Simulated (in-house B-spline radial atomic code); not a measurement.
The outermost shell (largest non-relativistic mean radius) with and without relativity; Dirac values are averaged over j. Computed with an all-electron radial atomic-structure program (B-spline basis): non-relativistic Hartree-Fock and Dirac-Hartree-Fock, averages of the configuration (point nuclei without relativity, finite nuclei with it).

| ion | configuration | outermost shell | radius non-relativistic (bohr) | radius Dirac (bohr) | radius change (%) | level non-relativistic (eV) | level Dirac (eV) | spin-orbit splitting (eV) |
| --- | --- | --- | --- | --- | --- | --- | --- | --- |
| Mg4+ | [He] 2s2 2p4 | 2s | 0.64834 | 0.6468 | -0.23727 | -179.817 | -180.26 | - |
| Co4+ | [Ar] 3d5 | ? | ? | ? | ? | ? | ? | ? |
| Se4+ | [Ar] 3d10 4s2 | ? | ? | ? | ? | ? | ? | ? |
| Rh4+ | [Kr] 4d5 | 4d | 1.2962 | 1.3052 | 0.69613 | -62.916 | -62.191 | 0.52466 |
| In4+ | [Kr] 4d9 | 4d | 1.0983 | 1.105 | 0.60944 | -75.210 | -74.306 | 1.0025 |
| Ta4+ | [Xe] 4f14 5d1 | ? | ? | ? | ? | ? | ? | ? |
| Fr4+ | [Xe] 4f14 5d10 6s2 6p3 | 6p | 2.0904 | 2.0147 | -3.6196 | -51.073 | -52.601 | 6.1359 |
| Ra4+ | [Xe] 4f14 5d10 6s2 6p4 | 6p | 2.0124 | 1.9393 | -3.6367 | -53.784 | -55.429 | 7.0418 |
| Cm4+ | [Rn] 5f6 | 6p | 1.6942 | 1.5968 | -5.7486 | -66.177 | -70.741 | 14.204 |
| Md4+ | [Rn] 5f11 | 6p | 1.5867 | 1.472 | -7.225 | -70.709 | -77.5 | 19.53 |

(1) Fill in the row of Co4+.

(2) Fill in the row of Se4+.

(3) Fill in the row of Ta4+.

(4) Which member changes most?

Answers

(1) outermost shell: 3d; radius non-relativistic (bohr): 0.86909; radius Dirac (bohr): 0.872; radius change (%): 0.33485; level non-relativistic (eV): -78.240; level Dirac (eV): -77.812; spin-orbit splitting (eV): 0.23933.

(2) outermost shell: 4s; radius non-relativistic (bohr): 1.6448; radius Dirac (bohr): 1.621; radius change (%): -1.448; level non-relativistic (eV): -64.852; level Dirac (eV): -65.824.

(3) outermost shell: 5d; radius non-relativistic (bohr): 1.7161; radius Dirac (bohr): 1.7421; radius change (%): 1.5137; level non-relativistic (eV): -48.286; level Dirac (eV): -47.014; spin-orbit splitting (eV): 0.75162.

(4) Mendelevium (Md4+): its 6p shell contracts by 7.2 %.

Time and hardware: 20 timed runs behind this took 0.03 to 1.9 s of wall time each (median 0.43 s), on one thread (processor not recorded).
